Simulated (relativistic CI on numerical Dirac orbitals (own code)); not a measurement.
Inner-shell lines of Cf75+

Method of calculation: Dirac-Coulomb-Breit CI, orbitals from a KLI potential per configuration, model QED, unscaled Slater integrals (own radial code, finite nucleus).

CI space (outside the closed core 1s2 2s2 3s2 3p6): 2p6 3d5, 2p5 3d6, 2p5 3d5 4s. Levels of other configurations are missing.

The table holds the strongest lines. The upper levels have an inner-shell vacancy. Auger decay, open to those above the ionisation limit, is not computed, and radiative decays to configurations outside the model are missing too. Absolute energies can be off by a few tenths of a per cent, so close lines can change order. LS names give the leading component, which can be well under half, for lower levels too. Brackets number the levels in order of energy.

```
   λ (Å)                   Upper                 Lower   A (s⁻¹)  gA (s⁻¹)
0.769512  2p5 3d6 2I°_13/2 [105]  2p6 3d5 2I_13/2 [15]  4.22e+15  5.91e+16
0.769429    2p5 3d6 2G°_7/2 [78]    2p6 3d5 2F_7/2 [8]  3.94e+15  3.15e+16
0.769338  2p5 3d6 4G°_11/2 [103]  2p6 3d5 4G_11/2 [12]  3.13e+15  3.76e+16
 0.76923    2p5 3d6 2F°_5/2 [88]   2p6 3d5 2D_3/2 [10]  4.89e+15  2.94e+16
0.769197   2p5 3d6 4F°_9/2 [112]   2p6 3d5 2H_9/2 [19]  3.14e+15  3.14e+16
0.769189    2p5 3d6 2G°_9/2 [73]    2p6 3d5 2G_9/2 [6]  2.74e+15  2.74e+16
0.769177   2p5 3d6 2G°_9/2 [130]   2p6 3d5 2G_9/2 [25]  4.25e+15  4.25e+16
0.768874   2p5 3d6 2D°_5/2 [136]   2p6 3d5 2D_5/2 [27]  4.29e+15  2.57e+16
0.768831   2p5 3d6 2H°_11/2 [70]   2p6 3d5 2H_11/2 [3]  6.64e+15  7.97e+16
0.768766    2p5 3d6 2D°_5/2 [45]    2p6 3d5 2D_5/2 [1]  8.80e+15  5.28e+16
0.768683    2p5 3d6 2G°_9/2 [73]   2p6 3d5 2H_11/2 [3]  3.07e+15  3.07e+16
0.768655   2p5 3d6 2F°_5/2 [129]   2p6 3d5 2G_7/2 [23]  4.64e+15  2.79e+16
0.768592    2p5 3d6 2P°_3/2 [46]    2p6 3d5 2D_5/2 [1]  6.51e+15  2.60e+16
0.768357    2p5 3d6 2G°_9/2 [82]    2p6 3d5 2G_9/2 [6]  2.54e+15  2.54e+16
0.768294    2p5 3d6 2F°_5/2 [86]    2p6 3d5 2F_7/2 [8]  4.57e+15  2.74e+16
0.768268   2p5 3d6 2F°_7/2 [150]   2p6 3d5 2G_9/2 [32]  6.64e+15  5.32e+16
0.768141   2p5 3d6 2F°_7/2 [134]   2p6 3d5 2G_9/2 [25]  6.49e+15  5.19e+16
0.768123   2p5 3d6 2D°_5/2 [147]   2p6 3d5 2F_7/2 [30]  5.91e+15  3.55e+16
0.768089    2p5 3d6 2F°_7/2 [84]    2p6 3d5 2G_9/2 [6]  6.98e+15  5.59e+16
0.768061    2p5 3d6 2D°_5/2 [79]    2p6 3d5 4G_7/2 [4]  5.71e+15  3.43e+16
0.768058   2p5 3d6 2G°_9/2 [148]  2p6 3d5 2H_11/2 [29]  6.78e+15  6.78e+16
0.767881  2p5 3d6 2H°_11/2 [120]  2p6 3d5 2I_13/2 [15]  6.99e+15  8.38e+16
0.767851    2p5 3d6 2G°_9/2 [82]   2p6 3d5 2H_11/2 [3]  3.00e+15  3.00e+16
0.767838   2p5 3d6 2F°_7/2 [119]   2p6 3d5 4G_9/2 [14]  6.29e+15  5.03e+16
0.767591   2p5 3d6 2H°_9/2 [123]  2p6 3d5 4G_11/2 [12]  4.51e+15  4.51e+16
0.588085   2p5 3d6 2D°_5/2 [431]    2p6 3d5 2F_7/2 [8]  4.34e+15  2.60e+16
0.587883  2p5 3d6 2I°_13/2 [437]  2p6 3d5 2I_13/2 [15]  2.98e+15  4.17e+16
0.587786   2p5 3d6 2G°_9/2 [429]   2p6 3d5 2H_11/2 [3]  4.69e+15  4.69e+16
0.587577  2p5 3d6 2H°_11/2 [470]   2p6 3d5 2G_9/2 [32]  2.19e+15  2.63e+16
0.587297   2p5 3d6 2G°_9/2 [469]   2p6 3d5 2F_7/2 [30]  2.68e+15  2.68e+16
0.587279   2p5 3d6 2G°_9/2 [469]  2p6 3d5 2H_11/2 [29]  3.02e+15  3.02e+16
0.587265  2p5 3d6 2H°_11/2 [443]  2p6 3d5 2I_13/2 [15]  4.95e+15  5.94e+16
0.587253  2p5 3d6 2H°_11/2 [470]  2p6 3d5 2H_11/2 [29]  5.50e+15  6.60e+16
0.587178   2p5 3d6 2G°_7/2 [488]   2p6 3d5 2D_5/2 [37]  4.50e+15  3.60e+16
0.586929   2p5 3d6 2D°_5/2 [489]   2p6 3d5 2D_5/2 [37]  5.11e+15  3.07e+16
```

Cost: the calculation behind this needed 2.4 s (wall time) on one thread (processor not recorded).
